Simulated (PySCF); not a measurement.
## Removal energies of Bk⁷⁹⁺ from EOM-IP-GCCSD

Reference: closed-shell Bk⁷⁹⁺, [Ar]; one electron is removed. Calculated with PySCF 2.14, two-component X2C-1e with screened spin-orbit coupling, an uncontracted even-tempered set (17 s from 11 bohr⁻², ratio 2.6; 15 p from 15 bohr⁻², ratio 2.6; 5 d from 15 bohr⁻², ratio 2.8; 3 f from 220 bohr⁻², ratio 2.8); frozen [Ne]; the 60 highest virtual spinors dropped; of the others 54 kept and the rest restored at second order. No Breit or QED terms. Binding energies in eV.

```csv
level,Koopmans,second order,EOM-CCSD
3s1/2,12721.2,12707.4,12687.2
3p1/2,12384.4,12383.3,12383.1
3p3/2,11029.8,11031.3,11031.7
```

One-hole weights below 0.9, a sign of mixing with satellites: 3s1/2 (0.72).

For comparison, the ionisation energy of Bk⁷⁹⁺ is 11020 ± 140 eV (theoretical estimate listed by NIST; NIST Atomic Spectra Database, ionization energies).
